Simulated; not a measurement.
CH9FSi3 can be A, `C[SiH2][SiH2][SiH2]F`, or B, `FC([SiH3])([SiH3])[SiH3]`.

Gas-phase electronic energies from the program, PBE0-D4/def2-TZVP geometries. CBS: MP2 limit from def2 TZ/QZ plus the TZ coupled-cluster correction, frozen cores. DFT in def2-TZVPP. B3LYP here is the variant with VWN-RPA as its local correlation; programs differ in this. Each species was taken in one conformer, which may not be the lowest.

**Question.** Which isomer does CCSD(T)/CBS put lower? Give the gap. (Best estimate.)

**Answer.** The calculation gave: A, by 63.1 kcal/mol.

**Question.** Give E(B) − E(A) in kcal/mol with ωB97M-V, r2SCAN-D4, B2PLYP, B3LYP, CCSD(T)/def2-TZVPP, B3LYP-D4, CCSD/def2-TZVPP. (Estimate.)

**Answer.** Computed: ωB97M-V 59.5, r2SCAN-D4 63.7, B2PLYP 63.0, B3LYP 63.3, CCSD(T)/def2-TZVPP 62.3, B3LYP-D4 61.4, CCSD/def2-TZVPP 62.9. None reverses the order clearly.

Largest T1 diagnostic: 0.013.

The D4 term adds −1.9 kcal/mol with B3LYP and −0.9 kcal/mol with PBE0; it sums over pairs of atoms, weighted by their polarisabilities, and B3LYP, whose exchange is more repulsive, gets the larger term. From PBE to PBE0 (25 % exact exchange), in def2-TZVPP and without D4, E(B) − E(A) moves by +1.3 kcal/mol.

Wall-clock times of runs on species here (14 atoms): PBE0-D4/def2-TZVPP single point (2 runs), 2.1 s each; PBE0-D4/def2-TZVP relaxation (2 runs), 10 to 36 s each. They ran on one NVIDIA H100 GPU, with 2 threads of AMD EPYC 7R13. The hosts and some GPUs were shared, and the program was a development build.
